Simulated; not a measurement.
Values are calculated unless marked as measured or tabulated.
Species: Ba III. Configuration: [Kr] 4d10 5s1.5 5p6 5d0.5 (fractional occupations, a model configuration). Code: a radial shooting solver on a logarithmic mesh with Libxc functionals. Model: Dirac Kohn-Sham, exchange-only B88, spin-unpolarised, spherical densities, point nucleus; open shells are shared between the two j in proportion to 2j + 1.

Unscreened Slater integrals over Kohn-Sham orbitals (hartree). Large and small components are both included.

| integral | value |
|---|---|
| F0(5d5/2,5d5/2) | 0.32017 |
| F2(5d5/2,5d5/2) | 0.16741 |
| F4(5d5/2,5d5/2) | 0.11069 |
| F0(5d5/2,5d3/2) | 0.32229 |
| F2(5d5/2,5d3/2) | 0.16847 |
| G2(5d5/2,5d3/2) | 0.16843 |
| G4(5d5/2,5d3/2) | 0.11136 |
| F0(5d5/2,5p3/2) | 0.37237 |
| F2(5d5/2,5p3/2) | 0.17728 |
| G1(5d5/2,5p3/2) | 0.20342 |
| G3(5d5/2,5p3/2) | 0.12573 |
| F0(5d5/2,5p1/2) | 0.37646 |
| G3(5d5/2,5p1/2) | 0.11921 |
| F0(5d3/2,5d3/2) | 0.32447 |
| F2(5d3/2,5d3/2) | 0.16961 |
| F0(5d3/2,5p3/2) | 0.37601 |
| F2(5d3/2,5p3/2) | 0.18049 |
| G1(5d3/2,5p3/2) | 0.20937 |
| G3(5d3/2,5p3/2) | 0.12933 |
| F0(5d3/2,5p1/2) | 0.38026 |
| G1(5d3/2,5p1/2) | 0.19869 |
| F0(5p3/2,5p3/2) | 0.47176 |
| F2(5p3/2,5p3/2) | 0.25470 |
| F0(5p3/2,5p1/2) | 0.48145 |
| G2(5p3/2,5p1/2) | 0.25847 |
| F0(5p1/2,5p1/2) | 0.49197 |

Timing: the run behind this needed 0.2 s of wall time on one thread (processor not recorded).
